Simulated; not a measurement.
Reactions of ClFH2O2Si (`O[Si](O)(F)Cl`).

Computed with an electronic-structure code on PBE0-D4/def2-TZVP structures; ΔE is electronic, products minus reactants. CCSD(T)/CBS adds triple-zeta CCSD(T) − MP2 to the extrapolated MP2 energy (def2 sets, frozen cores). This one scheme is used for every species. Double bonds are as drawn, so ΔE can hold a change between cis and trans. Elements past krypton have def2 core potentials. For In outer-core shells are correlated without core-valence functions, which leaves a few kJ/mol of doubt a bond. Each species was taken in one conformer, which may not be the lowest.

(1) Order these by ΔE at CCSD(T)/CBS, lowest first. (Best estimate.)
A. `O[Si](O)(F)Cl` + `C=N` → `C=N[Si](O)(F)Cl` + H₂O
B. `O[Si](O)(F)Cl` + `C=CC(C)Cl` → `C=C[Si](O)(O)F` + `CC(Cl)Cl`
C. `O[Si](O)(F)Cl` + `C=C[SiH3]` → `C=C[SiH2][Si](O)(O)F` + HCl
D. `O[Si](O)(F)Cl` + `C[CH2][In]([F])[Cl]` → `O[Si](O)(F)F` + `C[CH2][In]([Cl])[Cl]`
E. `O[Si](O)(F)Cl` + `N/C=C/[SiH2]Cl` → `O[Si](O)(Cl)[SiH2]Cl` + `N/C=C\F`
F. `O[Si](O)(F)Cl` + HCl → `O[Si](F)(Cl)Cl` + H₂O
G. `O[Si](O)(F)Cl` + HCl → `O[Si](O)(Cl)Cl` + H–F
H. `O[Si](O)(F)Cl` + `[SiH3]O[Si](Cl)(Cl)Cl` → `O[Si](F)(Cl)O[SiH3]` + `O[Si](Cl)(Cl)Cl`

Largest T1 diagnostic: 0.013, for `C[CH2][In]([F])[Cl]`.

Answers

(1) D (-26.8 kcal/mol), H (+0.6 kcal/mol), F (+3.9 kcal/mol), G (+12.1 kcal/mol), A (+14.2 kcal/mol), C (+26.5 kcal/mol), B (+31.9 kcal/mol), E (+64.0 kcal/mol).

Wall-clock times of runs on species here: PBE0-D4/def2-TZVP vibrational analysis (16 runs), 0.8 s to 3.2 min each. They ran on 2 to 4 threads of various AMD EPYC and Arm Neoverse processors (where recorded), plus one NVIDIA H100 GPU for one of the runs. Some shared hosts and GPUs; development build.
